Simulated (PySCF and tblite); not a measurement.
Values are calculated unless marked as measured or tabulated.
System: C6H7FO2, numbered as in [CH:1]#[C:2][C@@H:3]([CH3:4])[C@@H:5]([F:6])[C:7](=[O:8])[OH:9].

Motion: shift of H on O9 from O9 to O8. GFN2-xTB gives an electronic barrier of 34.5 kcal/mol and a reaction energy of 0.0 kcal/mol.

Tunnelling of the moving H, left out here, will speed the real process. In real samples such hydrogens mostly exchange between molecules or through solvent, far faster than by this path.

(1) What does BP86/pcSseg-1 + D3(BJ) give on B3LYP-D3(BJ)/def2-SVP geometries?

(2) And the level of the geometries itself, B3LYP-D3(BJ)/def2-SVP?

Programs: tblite and PySCF.

Results:

(1) A barrier of 29.2 kcal/mol, 5.4 below the tight-binding barrier (from unrounded values), a reaction energy of 0.2 kcal/mol and, with GFN2-xTB thermal terms, ΔG‡(298 K) = 26.2 kcal/mol and k = 3.9×10⁻⁷ s⁻¹ (1 equivalent path).

(2) 34.7 kcal/mol.

Run time: the run behind this (16 atoms in its input) took 11 min of wall time on one thread of AMD EPYC 9R14, with a peak memory of 0.77 GiB. The host was shared with other jobs, which can slow a run.
